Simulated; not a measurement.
The gradient vanishes at this geometry of H6O3Si3, reached from a start meant as H6O3Si3.

```xyz
12

Si    -1.0696     0.7638    -1.6237
O      0.3122    -0.1323     1.0789
Si     0.2332     1.3515     0.2698
O      1.7550     1.8451    -0.1100
Si    -0.4594    -1.2512     0.1885
O      0.4317    -2.5938    -0.0403
H      1.3669    -2.5003    -0.2330
H      2.2793     2.2539     0.5809
H     -0.3578     2.3292     1.2256
H     -2.1855     0.4485    -0.6251
H     -0.5470    -0.7887    -1.3897
H     -1.7591    -1.7258     0.6782
```
Charge 0, spin multiplicity 1.

Q: A frequency calculation with PBE0/def2-TZVP, restricted follows. What does it show?

A: Minimum. Harmonic wavenumbers (cm⁻¹): 69, 137, 165, 204, 241, 259, 292, 340, 358, 401, 495, 600 (the lowest ones). Another start of this set ends 376.8 kJ/mol lower at this level (the intended structure, SMILES O1[SiH2]O[SiH2]O[SiH2]1; D3h).
